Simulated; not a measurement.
Values are calculated unless marked as measured or tabulated.
Mc, configuration [Rn] 5f14 6d10 7s2 7p3 (a chosen configuration; the ground configuration is not known). Code: a radial shooting solver on a logarithmic mesh with Libxc functionals. Model: scalar-relativistic Kohn-Sham, LDA (Slater exchange, Perdew-Wang correlation), spin-polarised, spherical densities, finite nucleus; open shells are filled with parallel spins first (spin-orbit coupling, left out, can overturn this in heavy ions); Fermi nuclear charge, rms radius 6.1 fm (estimated from 0.836 A^(1/3) + 0.57 fm).

Normalised radial functions P(r) = r R(r), r in bohr:

```
   r/bohr * 7s down (the largest magnitude, 0.807, reaches the edge; | marks zero)
 0.001858                             |  *
 0.002579                             |  *
 0.003552                             |  *
 0.004892                             | *
 0.006736                             |*
 0.009352                             *
  0.01288                           * |
  0.01774                          *  |
  0.02462                         *   |
   0.0339                           * |
  0.04669                             |*
   0.0643                             |    *
  0.08926                             |   *
   0.1229                          *  |
   0.1693                      *      |
    0.235                            *|
   0.3236                             |         *
   0.4457                             |   *
   0.6137                 *           |
    0.852                   *         |
    1.173                             |          *
    1.616                             |                          *
    2.243                             |                       *
    3.089                             |            *
    4.254                             |   *
    5.858                             |*
    8.132                             *
     11.2                             *
```

7s down: eigenvalue -18.024 eV, 6 radial nodes at r = 0.00943, 0.0422, 0.111, 0.238, 0.480, 1.01 bohr, <r> = 2.04 bohr, 90 % of the charge inside 2.94 bohr.

Cost: the run behind this took 0.37 s (wall time) on one thread (processor not recorded).
